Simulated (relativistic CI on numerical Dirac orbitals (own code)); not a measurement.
## Magnetism of Mt4+, 6d5, in a crystal field

Calculated by Dirac-Coulomb-Breit CI, KLI orbitals optimised for each configuration, model QED, valence Slater integrals scaled by 0.7, one configuration in a parametric crystal field (own radial code).

Field parameters in Wybourne normalisation: D4h B²₀ = −7Ds, B⁴₀ = 21(Dq − Dt), B⁴₄ = 21√(5/14) Dq. The field is a parameter set, without covalency.

S is read from ⟨S²⟩ = S(S + 1).

Powder χT (cm³ K mol⁻¹) by Van Vleck's formula, with temperature-independent terms:

| Field | 2 K | 5 K | 10 K | 20 K | 50 K | 100 K | 200 K | 300 K |
| --- | --- | --- | --- | --- | --- | --- | --- | --- |
| D4h, 10Dq = 23200, Ds = -1500, Dt = 150 cm⁻¹ | 0.437 | 0.437 | 0.438 | 0.44 | 0.445 | 0.453 | 0.471 | 0.488 |
| D4h, 10Dq = 23200, Ds = -1090, Dt = 150 cm⁻¹ | 0.439 | 0.44 | 0.441 | 0.442 | 0.447 | 0.456 | 0.473 | 0.49 |
| D4h, 10Dq = 23200, Ds = -680, Dt = 150 cm⁻¹ | 0.441 | 0.441 | 0.442 | 0.444 | 0.449 | 0.458 | 0.475 | 0.492 |
| D4h, 10Dq = 23200, Ds = -270, Dt = 150 cm⁻¹ | 0.442 | 0.442 | 0.443 | 0.445 | 0.45 | 0.458 | 0.476 | 0.493 |
| D4h, 10Dq = 23200, Ds = 140, Dt = 150 cm⁻¹ | 0.442 | 0.443 | 0.443 | 0.445 | 0.45 | 0.459 | 0.476 | 0.493 |
| D4h, 10Dq = 23200, Ds = 550, Dt = 150 cm⁻¹ | 0.442 | 0.443 | 0.444 | 0.445 | 0.45 | 0.459 | 0.476 | 0.494 |
| D4h, 10Dq = 23200, Ds = 950, Dt = 150 cm⁻¹ | 0.442 | 0.443 | 0.444 | 0.445 | 0.451 | 0.459 | 0.477 | 0.494 |
| D4h, 10Dq = 23200, Ds = 1360, Dt = 150 cm⁻¹ | 0.443 | 0.443 | 0.444 | 0.446 | 0.451 | 0.46 | 0.477 | 0.495 |

For D4h, 10Dq = 23200, Ds = -1090, Dt = 150 cm⁻¹: what effective moment follows at 300 K?

μ_eff = √(8χT) = 1.98 μB. The ground level has S = 0.91; the spin-only moment for S = 1/2 is 1.73 μB. The difference comes from the orbital moment, spin-orbit mixing of terms and temperature-independent paramagnetism, all larger in this ionic model than in covalent complexes.
